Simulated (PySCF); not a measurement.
# C4H7F2O2Si: g tensor and hyperfine couplings

C4H7F2O2Si (doublet state).
Z-matrix (Å and degrees, GFN2-xTB geometry), rows numbered from 1:
```
O 
C   1  1.2025
C   2  1.4827  1  124.67
Si  3  1.9525  2  106.87  1   -87.67
C   3  1.5184  2  112.20  1    32.59
F   5  1.3770  3  110.70  2  -141.46
O   3  1.4211  2  112.91  1   162.59
C   7  1.3503  3  118.55  2   -66.98
F   8  1.3560  7  116.54  3    28.01
H   2  1.1059  1  121.87  3  -175.00
H   4  1.4571  3  106.97  2    69.82
H   4  1.4548  3  103.85  2  -167.62
H   4  1.4623  3  105.49  2   -49.92
H   5  1.0941  3  109.44  2   -23.67
H   5  1.0947  3  111.72  2    99.46
H   8  1.0805  7  114.26  3   163.07
```

The hyperfine couplings belong to this conformer and change with its torsions.

The species is `O=C[C@@]([SiH3])(CF)O[CH]F` [radical].

Theory: PySCF, UKS B3LYP, pcH-1 on C F H O Si, non-relativistic, mean-field spin-orbit, GIAO. The structure is a single GFN2-xTB conformer in the gas phase; no vibrational or solvent corrections. A GFN2-xTB geometry isn't a minimum of the functional, and hyperfine couplings can be far from their values at a DFT geometry. No stability test was run, so a lower SCF solution isn't excluded.

* g1, g2, g3: 2.00203, 2.00424, 2.00484
* g_iso: 2.00370
* Form of g: rhombic: the two nearest values differ by 21 % of g3 − g1
* ⟨S²⟩: 0.7524 (exact 0.7500)
* α and β electrons: 40, 39
* HOMO–LUMO gap, α and β orbitals: 4.38, 5.84 eV

Hyperfine couplings atom by atom, in 10⁻⁴ cm⁻¹; T1 to T3 are the principal values of the dipolar part; ρ(0) is the spin density at the nucleus (1 × 10⁻⁴ cm⁻¹ = 2.998 MHz):

```csv
atom,isotope,a_iso,of which spin–orbit,T1,T2,T3,Mulliken spin population,ρ(0) (bohr⁻³)
O1,17O,0.0,0.0,-0.2,0.0,0.2,0.00,0.0002
C2,13C,3.2,0.0,-0.3,-0.1,0.4,0.00,0.0086
C3,13C,-0.8,0.0,-0.5,-0.3,0.8,-0.01,-0.0020
Si4,29Si,0.4,0.0,-0.2,0.1,0.1,0.00,-0.0012
C5,13C,0.0,0.0,-0.7,-0.1,0.8,0.01,0.0000
F6,19F,0.5,0.0,-1.3,-0.1,1.5,0.00,0.0003
O7,17O,-7.8,0.0,-19.6,9.3,10.3,0.10,0.0383
C8,13C,112.6,0.0,-25.5,-24.9,50.3,0.84,0.3002
F9,19F,83.9,0.2,-74.9,-65.8,140.6,0.05,0.0596
H10,1H,-0.1,0.0,-0.9,-0.7,1.5,0.00,-0.0001
H11,1H,-0.1,0.0,-0.2,-0.2,0.4,0.00,-0.0001
H12,1H,-0.1,0.0,-0.5,-0.4,0.9,0.00,0.0000
H13,1H,0.2,0.0,-0.4,-0.4,0.7,0.00,0.0002
H14,1H,-0.6,0.0,-0.6,-0.5,1.0,0.00,-0.0004
H15,1H,-0.4,0.0,-1.9,-1.4,3.3,0.00,-0.0002
H16,1H,9.7,0.0,-10.3,-2.1,12.3,-0.01,0.0065
```

Largest spin populations (Mulliken): C8 (+0.84) and O7 (+0.10). C8 is the only atom above +0.15. The angles at C8 add up to 344.0°, so it is pyramidal.

Axes: g2 points within 9° of the C8–F9 bond.

Under fast tumbling the dipolar parts average out, and these isotropic splittings remain: 1 × 19F (F9, I = 1/2, 2 lines) with 8.97 mT, 1 × 1H (H16, I = 1/2, 2 lines) with 1.04 mT, 1 × 1H (H14, I = 1/2, 2 lines) with 0.06 mT, 1 × 19F (F6, I = 1/2, 2 lines) with 0.05 mT and 1 × 1H (H15, I = 1/2, 2 lines) with 0.04 mT.

The 13C coupling of C8 (337.6 MHz) shows only in satellite lines or after enrichment, since that isotope makes up about 1.07 % of natural carbon.

The 17O coupling of O7 (-23.2 MHz) shows only in satellite lines or after enrichment, since that isotope makes up about 0.038 % of natural oxygen.

The spin density at the nucleus, in bohr⁻³, is negative for C3 (-0.0020) and Si4 (-0.0012), for instance. A restricted open-shell determinant has no negative spin density anywhere; here it arises because α and β orbitals differ (spin polarisation).

Run time: the PySCF run behind this (16 atoms in its input) took 1.9 min (wall time) on one thread of Arm Neoverse V2, with a peak memory of 1.2 GiB. The host was shared with other jobs, which can slow a run.
